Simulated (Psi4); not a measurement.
F$_{3}$In, singlet, geometry from GFN2-xTB (such geometries of metal compounds can be far from the true shape) (core potentials on In). Base run: Psi4 with TPSS/def2-SV(P).

Geometry (Å):
```xyz
4

In     0.0000     0.0000     0.0000
F     -1.6777    -1.0203     0.0303
F      0.0152     1.8450    -0.6726
F      1.6625    -0.8247     0.6424
```
Charge 0, spin multiplicity 1.
All else is at Psi4's defaults (density fitting).
Base energy -489.42091 Eh.

Variants of this job, named by their change:

```json
[
 {"change": "base", "ΔE vs base (kcal/mol)": "0.000", "<S^2>": "0.000", "SCF cycles": "9", "outcome": "converged"},
 {"change": "charge = 0; multiplicity = 5", "ΔE vs base (kcal/mol)": "-", "<S^2>": "-", "SCF cycles": "-", "outcome": "not converged"},
 {"change": "reference = unrestricted", "ΔE vs base (kcal/mol)": "0.000", "<S^2>": "0.000", "SCF cycles": "9", "outcome": "converged"},
 {"change": "charge = -1; multiplicity = 2", "ΔE vs base (kcal/mol)": "?", "<S^2>": "?", "SCF cycles": "10", "outcome": "converged"},
 {"change": "charge = 1; multiplicity = 4", "ΔE vs base (kcal/mol)": "395.5", "<S^2>": "3.756", "SCF cycles": "49", "outcome": "converged"},
 {"change": "charge = 1; multiplicity = 2", "ΔE vs base (kcal/mol)": "-", "<S^2>": "-", "SCF cycles": "-", "outcome": "not converged"},
 {"change": "charge = 0; multiplicity = 3", "ΔE vs base (kcal/mol)": "102.2", "<S^2>": "2.003", "SCF cycles": "31", "outcome": "converged"},
 {"change": "charge = 2; multiplicity = 1", "ΔE vs base (kcal/mol)": "-", "<S^2>": "-", "SCF cycles": "-", "outcome": "not converged"}
]
```

### Question
What belongs in the gaps?

### Answer

- charge = -1; multiplicity = 2, ΔE vs base (kcal/mol): -25.36
- charge = -1; multiplicity = 2, <S^2>: 0.752

Open shells are given as the SCF converged; they aren't shown to be the lowest states, and a large step between rows can be another state.

All states are at the same geometry, so the differences are vertical. Another spin state of an ion may lie lower. Anions depend strongly on diffuse functions, and one that lies above the neutral species isn't bound at this level. A row whose <S^2> is well above S(S+1) is a mixture of spin states.
